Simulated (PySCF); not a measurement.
## Basis-set dependence of population analyses: `[AsH2][SiH2]C1CC1`

C3H9AsSi.
Z-matrix (Å and degrees, PBE0-D3(BJ)/def2-SVP geometry), rows numbered from 1:
```
As
Si  1  2.3774
C   2  1.8689  1  108.47
C   3  1.5100  2  121.61  1   -30.32
C   4  1.4920  3   60.37  2   109.46
H   1  1.5254  2   92.83  3    85.43
H   1  1.5246  2   91.48  3   177.84
H   2  1.4974  1  106.69  3   119.36
H   2  1.4963  1  111.93  3  -122.77
H   3  1.0967  2  114.14  1  -175.57
H   4  1.0953  3  118.70  5  -107.98
H   4  1.0933  3  117.62  5   108.69
H   5  1.0951  3  118.37  4   107.94
H   5  1.0933  3  117.65  4  -108.65
```

PBE0 throughout (PySCF), one geometry, spherical d and f functions. Isolated species at its PBE0-D3(BJ)/def2-SVP geometry (one conformer only). The calculation is non-relativistic, for arsenic too. Atoms taken as equivalent share a column and are averaged. The first 7 of 9 kinds of atom are listed.

Mulliken charges (e):

```json
{"basis": "STO-3G", "functions": "51", "As1": "+0.057", "Si2": "+0.489", "C3": "-0.252", "C4/C5": "-0.176", "H6/H7": "-0.064", "H8/H9": "-0.115", "H10": "+0.078"}
{"basis": "pcSseg-0", "functions": "83", "As1": "-0.223", "Si2": "+0.575", "C3": "-0.857", "C4/C5": "-0.435", "H6/H7": "+0.053", "H8/H9": "-0.023", "H10": "+0.281"}
{"basis": "6-31G", "functions": "85", "As1": "+0.014", "Si2": "+0.461", "C3": "-0.485", "C4/C5": "-0.341", "H6/H7": "-0.041", "H8/H9": "-0.090", "H10": "+0.205"}
{"basis": "6-31G*", "functions": "110", "As1": "-0.244", "Si2": "+0.389", "C3": "-0.368", "C4/C5": "-0.369", "H6/H7": "+0.056", "H8/H9": "-0.061", "H10": "+0.201"}
{"basis": "cc-pVDZ", "functions": "132", "As1": "-0.092", "Si2": "+0.229", "C3": "-0.242", "C4/C5": "-0.058", "H6/H7": "+0.013", "H8/H9": "-0.039", "H10": "+0.049"}
{"basis": "def2-SVP", "functions": "137", "As1": "-0.119", "Si2": "+0.391", "C3": "-0.376", "C4/C5": "-0.076", "H6/H7": "+0.003", "H8/H9": "-0.058", "H10": "+0.083"}
{"basis": "aug-cc-pVDZ", "functions": "213", "As1": "-0.691", "Si2": "-0.559", "C3": "+0.518", "C4/C5": "+1.029", "H6/H7": "+0.285", "H8/H9": "+0.341", "H10": "-0.639"}
{"basis": "def2-TZVP", "functions": "232", "As1": "-0.228", "Si2": "+0.174", "C3": "-0.217", "C4/C5": "-0.236", "H6/H7": "+0.074", "H8/H9": "-0.020", "H10": "+0.121"}
{"basis": "cc-pVTZ", "functions": "293", "As1": "-0.069", "Si2": "+0.186", "C3": "-0.178", "C4/C5": "-0.221", "H6/H7": "-0.003", "H8/H9": "-0.030", "H10": "+0.104"}
```

IAO charges (e):

```tsv
basis	functions	As1	Si2	C3	C4/C5	H6/H7	H8/H9	H10
STO-3G	51	+0.110	+0.532	-0.391	-0.267	-0.078	-0.114	+0.133
pcSseg-0	83	-0.072	+0.412	-0.409	-0.280	+0.001	-0.069	+0.163
6-31G	85	-0.040	+0.416	-0.388	-0.285	-0.015	-0.076	+0.160
6-31G*	110	-0.079	+0.547	-0.411	-0.272	-0.011	-0.112	+0.152
cc-pVDZ	132	-0.066	+0.538	-0.410	-0.275	-0.014	-0.110	+0.154
def2-SVP	137	-0.064	+0.552	-0.410	-0.266	-0.016	-0.115	+0.150
aug-cc-pVDZ	213	-0.074	+0.543	-0.414	-0.284	-0.011	-0.110	+0.157
def2-TZVP	232	-0.072	+0.578	-0.427	-0.284	-0.014	-0.120	+0.158
cc-pVTZ	293	-0.071	+0.564	-0.424	-0.284	-0.014	-0.116	+0.158
```

Hirshfeld charges (e):

```tsv
basis	functions	As1	Si2	C3	C4/C5	H6/H7	H8/H9	H10
STO-3G	51	0.000	+0.332	-0.102	-0.051	-0.031	-0.083	+0.016
pcSseg-0	83	+0.054	+0.260	-0.126	-0.079	-0.031	-0.079	+0.039
6-31G	85	+0.024	+0.233	-0.129	-0.076	-0.026	-0.075	+0.048
6-31G*	110	-0.004	+0.237	-0.130	-0.075	-0.015	-0.077	+0.050
cc-pVDZ	132	+0.033	+0.258	-0.131	-0.082	-0.026	-0.083	+0.047
def2-SVP	137	+0.034	+0.266	-0.131	-0.084	-0.027	-0.084	+0.046
aug-cc-pVDZ	213	+0.038	+0.266	-0.146	-0.095	-0.027	-0.079	+0.051
def2-TZVP	232	+0.035	+0.262	-0.143	-0.091	-0.025	-0.081	+0.050
cc-pVTZ	293	+0.033	+0.261	-0.139	-0.089	-0.027	-0.080	+0.050
```

ESP-fitted charges (e):

```
      basis  functions     As1     Si2      C3   C4/C5   H6/H7   H8/H9     H10
     STO-3G         51  -0.286  +0.399  -0.202  -0.247  +0.086  -0.082  +0.111
   pcSseg-0         83  -0.312  +0.409  -0.344  -0.351  +0.099  -0.093  +0.203
      6-31G         85  -0.272  +0.334  -0.243  -0.315  +0.085  -0.087  +0.168
     6-31G*        110  -0.235  +0.313  -0.214  -0.337  +0.069  -0.086  +0.162
    cc-pVDZ        132  -0.188  +0.256  -0.174  -0.306  +0.055  -0.075  +0.146
   def2-SVP        137  -0.195  +0.281  -0.197  -0.302  +0.057  -0.080  +0.152
aug-cc-pVDZ        213  -0.176  +0.272  -0.167  -0.331  +0.049  -0.081  +0.148
  def2-TZVP        232  -0.173  +0.268  -0.165  -0.340  +0.048  -0.081  +0.151
    cc-pVTZ        293  -0.178  +0.276  -0.168  -0.329  +0.049  -0.083  +0.148
```

Some averages cover members that differ in this geometry, most widely: C4/C5, ESP-fitted in 6-31G -0.356 to -0.274; H6/H7, Mulliken in aug-cc-pVDZ +0.245 to +0.325; C4/C5, ESP-fitted in pcSseg-0 -0.379 to -0.322; C4/C5, Mulliken in aug-cc-pVDZ +1.006 to +1.052 e.

Which scheme is steadiest as the basis changes?

Largest range over the bases for any column: Hirshfeld 0.10 e, ESP-fitted 0.18 e, IAO 0.19 e, Mulliken 1.46 e. Hirshfeld charges move least and Mulliken charges most, counted in e. Without the minimal STO-3G basis the ranges are Hirshfeld 0.06, ESP-fitted 0.18, IAO 0.17, Mulliken 1.46 e.

How much do the charges still move between the two largest bases, def2-TZVP and cc-pVTZ?

At most, over all atoms: Mulliken 0.160 e, IAO 0.013 e, Hirshfeld 0.004 e, ESP-fitted 0.015 e.

What do the same runs give for the total energy, the frontier levels and the dipole moment?

| basis | energy (Eh) | HOMO (eV) | LUMO (eV) | μ (D) |
| --- | --- | --- | --- | --- |
| STO-3G | -2614.5822 | -4.62 | 5.15 | 1.26 |
| pcSseg-0 | -2641.3547 | -7.45 | 0.40 | 1.17 |
| 6-31G | -2644.0783 | -7.23 | 0.41 | 1.17 |
| 6-31G* | -2644.2229 | -7.23 | 0.50 | 1.13 |
| cc-pVDZ | -2644.5092 | -7.26 | 0.51 | 1.03 |
| def2-SVP | -2644.0866 | -7.30 | 0.50 | 1.01 |
| aug-cc-pVDZ | -2644.5188 | -7.32 | -0.24 | 1.04 |
| def2-TZVP | -2644.5874 | -7.31 | 0.31 | 1.04 |
| cc-pVTZ | -2644.6294 | -7.32 | 0.30 | 1.06 |

The dipole is fixed by the density alone, so its range of 0.25 D shows that the density itself changes with the basis, not only its division among atoms.

Time and hardware: 9 timed runs behind this (inputs of 14 atoms) needed 4.1 to 42 s of wall time each (median 12 s), on one thread of Arm Neoverse V2. Of these: PBE0/STO-3G NMR shielding, 4.1 s; PBE0/6-31G NMR shielding, 8 s; PBE0/6-31G* NMR shielding, 11 s; PBE0/cc-pVDZ NMR shielding, 13 s; PBE0/aug-cc-pVDZ NMR shielding, 25 s; PBE0/cc-pVTZ NMR shielding, 42 s. Each time covers all that its run computed. The hosts were shared with other jobs.
